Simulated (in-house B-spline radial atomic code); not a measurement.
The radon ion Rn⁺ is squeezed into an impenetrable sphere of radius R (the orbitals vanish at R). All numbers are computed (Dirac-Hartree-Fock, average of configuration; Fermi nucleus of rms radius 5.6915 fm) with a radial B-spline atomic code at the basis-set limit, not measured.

Energies in eV above the free ion in [Xe] 4f14 5d10 6s2 6p5:

```tsv
R (bohr)	highest level (eV)	[Xe] 4f14 5d10 6s2 6p5	[Kr] 4d9 4f14 5s2 5p6 5d10 5f1 6s2 6p5	[Kr] 4d9 4f14 5s2 5p6 5d10 6s2 6p5 6f1
7.03	-18.8	0.04173	563.4	570.5
5.77	-18.5	0.4277	564.8	576.1
5.35	-18.3	0.9127	565.7	579.2
4.08	-15.1	8.839	574.7	601.3
3.72	-12.5	16.93	583.1	616.5
3.11	-3.12	52.62	619.4	671.5
2.53	21.4	168.4	736	823.1
2.35	36.6	248.9	816.7	921.4
1.62	227	1535	2113	2374
1.51	299	2108	2693	3002
```

Does [Kr] 4d9 4f14 5s2 5p6 5d10 5f1 6s2 6p5 fall below [Xe] 4f14 5d10 6s2 6p5 under compression?

No, it stays above over the whole range.

Does [Kr] 4d9 4f14 5s2 5p6 5d10 6s2 6p5 6f1 fall below [Xe] 4f14 5d10 6s2 6p5 under compression?

No, it stays above over the whole range.

The highest level is first positive in the row R = 2.53 bohr, pushed up by confinement above the zero of the free ion's potential. Each configuration is held fixed and needn't be the lowest in the sphere.

Cost: 31 timed runs behind this took 0.97 to 2.1 s of wall time each (median 1.2 s), on one thread (processor not recorded).
